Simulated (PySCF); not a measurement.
C3H10FNSi2.
SMILES with atom numbers: `[F:1][CH2:2][C@H:3]1[CH2:4][SiH2:5][NH:6][SiH2:7]1` (hydrogens: H8, H9 on C2; H10 on C3; H11, H12 on C4; H13, H14 on Si5; H15 on N6; H16, H17 on Si7)

Cartesian coordinates in Å at the GFN2-xTB level; atoms count from 1:
```xyz
17
C3H10FNSi2 angstrom
F      2.725    1.242   -0.567
C      2.125    0.020   -0.346
C      0.623    0.122   -0.528
C     -0.054   -1.223   -0.248
Si    -1.907   -0.918    0.049
N     -1.734    0.690    0.675
Si    -0.185    1.463    0.567
H      2.385   -0.269    0.678
H      2.587   -0.681   -1.052
H      0.438    0.387   -1.574
H      0.384   -1.657    0.654
H      0.143   -1.930   -1.056
H     -2.697   -0.935   -1.188
H     -2.491   -1.809    1.055
H     -2.514    1.172    1.084
H      0.453    1.573    1.883
H     -0.285    2.762   -0.097
```

The closed-shell SCF was solved with PySCF and density fitting under several settings on one GFN2-xTB geometry (grid level 2 and gas phase unless stated).

| settings | basis functions | SCF cycles | E (Eh) | HOMO (eV) | LUMO (eV) | dipole (D) |
| --- | --- | --- | --- | --- | --- | --- |
| PBE0/pcSseg-1 | 183 | 12 | -853.3667 | -7.24 | 0.46 | 1.82 |
| PBE0/def2-SVPD | 231 | 12 | -853.0545 | -7.27 | 0.16 | 1.83 |
| PBE0/pcseg-1, IEF-PCM chloroform | 156 | 12 | -853.3366 | -7.15 | 0.43 | 2.17 |
| mPW1PW91/IGLO-II, grid level 3, fitting basis def2-qzvpp-jkfit | 240 | 10 | -853.9785 | -7.25 | 0.61 | 1.81 |
| CAM-B3LYP/pcSseg-0, grid level 3 | 91 | 12 | -852.5512 | -8.23 | 1.84 | 2.00 |
| BP86/6-31G* | 126 | 14 | -853.9481 | -5.72 | -0.21 | 1.50 |
| PBE0/cc-pVDZ | 156 | 12 | -853.4134 | -7.05 | 0.70 | 1.64 |
| KT2/aug-cc-pVDZ, energy threshold 1e-11 Eh | 259 | 13 | -863.3124 | -5.95 | -0.92 | 1.69 |

Question: Estimate the row for these settings: revPBE/6-311G**, grid level 1, start guess sap.

Answer: 
```
                                      settings  basis functions  SCF cycles     E (Eh)  HOMO (eV)  LUMO (eV)  dipole (D)
revPBE/6-311G**, grid level 1, start guess sap              202          17  -853.8279      -5.80      -0.39        1.56
```

Question: Over all rows, what range does the HOMO–LUMO gap span?

Answer: From 5.03 eV (KT2/aug-cc-pVDZ, energy threshold 1e-11 Eh) to 10.07 eV (CAM-B3LYP/pcSseg-0, grid level 3). The functional of the narrowest has no exact exchange, that of the widest range-separated exact exchange.

Question: And the dipole moment?

Answer: From 1.50 D (BP86/6-31G*) to 2.17 D (PBE0/pcseg-1, IEF-PCM chloroform); the largest is 1.45 times the smallest, and the median is 1.81 D.

Question: Compare two rows with the functional PBE0: PBE0/pcSseg-1 and PBE0/def2-SVPD. Which energy is lower, and by how much?

Answer: PBE0/pcSseg-1 (183 functions) lies 0.3122 Eh or 196 kcal/mol below PBE0/def2-SVPD (231 functions). The smaller set gives the lower energy; the two sets aren't nested, so the variational bound doesn't order them by size.

Cycle counts include a coarse-grid stage where the run had one. All basis functions are spherical, in the Pople sets too. KT2 was designed for NMR shieldings or shifts; total energies of different functionals aren't comparable. The species at its GFN2-xTB geometry (one conformer only).

Cost: 9 timed runs behind this (inputs of 17 atoms) took 17 to 59 s of wall time each (median 27 s), on one thread of AMD EPYC 7B13 or Arm Neoverse V2. For example: PBE0/cc-pVDZ NMR shielding, 17 s; BP86/6-31G* NMR shielding, 25 s; CAM-B3LYP/pcSseg-0 indirect spin-spin coupling, 26 s; TDDFT PBE0/def2-SVPD, 36 s; revPBE/6-311G** NMR shielding, 38 s; TDDFT KT2/aug-cc-pVDZ, 59 s. The times give a sense of scale, and aren't a controlled comparison. The hosts were shared, so the times are rough.
